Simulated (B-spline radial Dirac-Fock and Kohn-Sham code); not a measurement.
## Auger decay of the 4p1/2 hole in Rn²⁺

System: the Rn²⁺ ion in the configuration [Xe] 4f14 5d10 6s2 6p4, inside a Watson sphere of charge -2 and radius 2.4 Å (a model of the Madelung potential; inside it an electron's potential energy is raised by 12.0 eV).

Calculated with a radial atomic solver, using independent-particle rates on relativistic LDA orbitals of the hole state (multipoles up to L = 3, Coulomb Auger matrix elements, transition energies from Dirac-Fock). Kinetic energies are configuration averages from the vacuum level; the two-hole energies are estimated from single-hole states.

| transition | kinetic energy (eV) | width (meV) | share (%) |
| --- | --- | --- | --- |
| N2-N4N6 | 111.7 | 1690 | 12.8 |
| N2-N4N7 | 115.4 | 3760 | 28.5 |
| N2-N4O1 | 134.0 | 702 | 5.3 |
| N2-N5N6 | 138.3 | 663 | 5.0 |
| N2-N4O2 | 189.1 | 553 | 4.2 |
| N2-N5O2 | 218.1 | 458 | 3.5 |
| N2-N4O3 | – | 764 | 5.8 |
| N2-N4O4 | 306.1 | 401 | 3.0 |
| N2-N4O5 | 310.5 | 627 | 4.8 |
| N2-N7O2 | 530.8 | 567 | 4.3 |

A dash stands for an energy that rests on an unreliable hole state.

Coster-Kronig rates are the weakest part of this model and often come out 1.5 to 2.5 times too large. Super-Coster-Kronig decay this fast strains the one-particle picture, and such widths tend to come out too large. The listed channels hold 77 % of the non-radiative rate. Summed by principal shells, of 13.2 eV in all: NNN 50.0 %, NNO 43.8 %, NNP 3.7 %, NOO 2.2 %, NOP 0.3 %.
